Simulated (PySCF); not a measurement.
## GeBH5O2

GeBH5O2 is a small molecule, neutral, singlet. The structure, one conformer, was relaxed in the gas phase by PBE0-D3(BJ)/def2-SVP. No frequency run checks that it is a minimum.

SMILES: O[B](O)[GeH3]

```tsv
atom	x (Å)	y (Å)	z (Å)
O1	-0.264	-0.098	-1.644
B2	-0.204	-0.354	-0.310
O3	-0.703	-1.475	0.275
Ge4	0.731	1.045	0.903
H5	-0.695	-0.781	-2.174
H6	-1.114	-2.107	-0.329
H7	0.311	0.903	2.379
H8	2.265	0.882	0.848
H9	0.419	2.488	0.459
```

Shieldings: GIAO PBE0/pcSseg-2. Shifts are against computed references at the same level: H TMS (σ 31.24 ppm). Core levels by delta-SCF with SCAN, pcX-2 on the ionised atom and pcseg-1 elsewhere, spin-free X2C; from the vacuum level, for chosen atoms.

Question: Give the shieldings and core levels atom by atom.

Answer: 
```
   atoms   bonded to  σ (ppm)  δ (ppm)  core level (eV)
      O1   1 B + 1 H    185.3        -        1s 539.52
      B2  1 Ge + 2 O     65.1        -        1s 197.46
      O3   1 B + 1 H    184.2        -        1s 539.52
     Ge4   1 B + 3 H   1693.1        -                -
      H5         1 O    27.84     3.40                -
      H6         1 O    27.83     3.42                -
H7 H8 H9        1 Ge    27.88     3.36                -
```

Values are those of this one static structure, with the three H of a rotating XH3 group averaged; atoms that internal rotation interchanges would show their mean in an NMR spectrum.

Question: By CAM-B3LYP/def2-SVPD (TDDFT singlets, Tamm-Dancoff triplets, ionisation by delta-SCF), where does absorption start, and what does vertical ionisation take?

Answer: The lowest singlet lies at 7.09 eV (f 0.034), the strongest of the first 6 at 7.17 eV (f 0.202), the lowest triplet at 5.92 eV; vertical ionisation takes 10.63 eV.

Shieldings and excitations lack spin-orbit coupling, which matters at and next to atoms heavier than Zn.

The 3 runs behind this took 2 min in all, one thread each of Arm Neoverse V1 on a shared host, launched as `OMP_NUM_THREADS=1 python cluster_run.py task.json out`.
